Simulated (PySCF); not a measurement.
H$_{6}$AlP (SMILES P.[AlH3]), singlet, at a GFN2-xTB geometry (such geometries of metal compounds can be far from the true shape), with bond 8-5 at 1.8 times its length.

Here is a job for PySCF.
```python
from pyscf import gto, scf, mcscf
import numpy

mol = gto.M(
    atom='''
Al    0.553260    1.018878    0.717789
H     1.562671   -0.066046    1.267325
H     1.033407    1.935871   -0.455214
H    -0.625323    1.465496    1.640090
P    -0.510589   -0.805919   -0.614112
H     0.581357   -1.336264   -1.277227
H    -1.439984   -1.268967   -1.532790
H    -0.753747   -2.751348    0.920102
''',
    basis='sto-3g',
    charge=0,
    spin=0,
    verbose=3,
)

mf = scf.RHF(mol)
mf.kernel()
mc = mcscf.CASSCF(mf, 6, 6)
mc.kernel()
occ = numpy.linalg.eigvalsh(mc.fcisolver.make_rdm1(mc.ci, mc.ncas, mc.nelecas))[::-1]
ss = mc.fcisolver.spin_square(mc.ci, mc.ncas, mc.nelecas)[0]
print('natural occupations', occ.round(4), ' <S^2>', round(ss, 4))
```

### Question
What natural occupations of the active orbitals does CASSCF(6,6)/STO-3G (PySCF) give?

### Answer
1.98, 1.97, 1.54, 0.46, 0.03, 0.02

### Question
What total energy does CASSCF(6,6)/STO-3G give?

### Answer
-579.2884 Eh

### Question
Predict the SCF-reference Mulliken (on the basis functions themselves) charges in atom order from CASSCF(6,6)/STO-3G.

### Answer
Al1 0.77, H2 -0.32, H3 -0.31, H4 -0.31, P5 0.35, H6 -0.08, H7 -0.07, H8 -0.06

### Question
Predict the SCF-reference HOMO-LUMO gap from CASSCF(6,6)/STO-3G.

### Answer
9.69 eV
